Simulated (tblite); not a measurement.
Species: C5H8BF3O.
SMILES with atom numbers: `[F:1][B:2]([F:3])[C@@H:4]1[CH2:5][C@H:6]([F:7])[CH2:8][CH2:9][O:10]1` (hydrogens: H11 on C4; H12, H13 on C5; H14 on C6; H15, H16 on C8; H17, H18 on C9)

Computed with GFN2-xTB (tblite), gas phase: L-BFGS steps from a force-field or distance-geometry start until the largest atomic force falls under 0.01 eV/Å.

Step 0: E = -934.9258 eV
```
atom  x, y, z in Å  |  force x, y, z in eV/Å
F1      2.8013    0.1766    1.8391   -0.201  -0.631  -3.938
B2      2.5742   -0.0699    0.4237    3.025  -0.017   1.534
F3      3.7232   -0.2444   -0.4417   -2.786   0.592   2.560
C4      1.0964   -0.1899   -0.1512    0.489  -0.166   0.320
C5      0.3345    1.1244    0.0681   -0.149   0.827  -0.201
C6     -1.1076    0.9775   -0.4457    0.378  -0.287  -0.021
F7     -1.8367    2.1015   -0.0998    0.140  -0.217  -0.248
C8     -1.7427   -0.2663    0.1649   -0.871  -0.212   0.044
C9     -0.8290   -1.4882   -0.0431   -0.618  -0.135   0.103
O10     0.4375   -1.2605    0.5327   -0.053  -0.020  -0.640
H11     1.1880   -0.4184   -1.2332   -0.385   0.029   0.179
H12     0.3129    1.3909    1.1430    0.029  -0.229  -0.503
H13     0.8306    1.9491   -0.4882   -0.205  -0.418   0.371
H14    -1.0928    0.8892   -1.5547   -0.176   0.250   0.404
H15    -1.9203   -0.1088    1.2513    0.227  -0.050  -0.625
H16    -2.7343   -0.4551   -0.3119    0.617   0.119   0.323
H17    -1.2924   -2.3587    0.4614    0.435   0.327  -0.069
H18    -0.7515   -1.7426   -1.1262    0.105   0.238   0.409
```

**Question.** Estimate the geometry and energy of step 1. (The exact step hangs on the optimiser's Hessian estimate; all steps are aligned on step 0, rigid shifts and turns removed.)

**Answer.** E = -935.4523 eV, largest force 2.451 eV/Å
```
atom  x, y, z in Å  |  force x, y, z in eV/Å
F1      2.7984    0.1676    1.7828    0.250  -0.374  -2.409
B2      2.6174   -0.0702    0.4456    0.763  -0.152   0.538
F3      3.6833   -0.2360   -0.4052   -1.472   0.429   1.829
C4      1.1034   -0.1923   -0.1466    0.562   0.134   0.321
C5      0.3323    1.1362    0.0652   -0.007  -0.059  -0.068
C6     -1.1022    0.9734   -0.4460    0.124  -0.240   0.099
F7     -1.8347    2.0984   -0.1033    0.088  -0.169  -0.216
C8     -1.7551   -0.2694    0.1655   -0.049  -0.059  -0.041
C9     -0.8378   -1.4901   -0.0416   -0.293   0.173  -0.004
O10     0.4368   -1.2608    0.5236   -0.070  -0.035  -0.424
H11     1.1825   -0.4179   -1.2307   -0.268   0.057   0.199
H12     0.3133    1.3876    1.1358    0.001  -0.120  -0.292
H13     0.8277    1.9431   -0.4829   -0.029  -0.059   0.123
H14    -1.0953    0.8927   -1.5489   -0.138   0.181   0.225
H15    -1.9170   -0.1095    1.2423    0.125  -0.011  -0.314
H16    -2.7255   -0.4534   -0.3073    0.105   0.047   0.087
H17    -1.2862   -2.3540    0.4605    0.274   0.060   0.079
H18    -0.7500   -1.7392   -1.1204    0.034   0.197   0.267
```

The energy changes by -0.5265 eV. The first-order estimate −F·Δx gives -0.6829 eV and the mean of the old and new forces, exact on a quadratic surface, -0.5132 eV. The step makes an angle of 0° with the force vector and moves no atom by more than 0.057 Å.

What follows is the cost of the whole relaxation. The run took 1.3 s wall on one thread of an Arm Neoverse N1, no GPU, on a shared host.
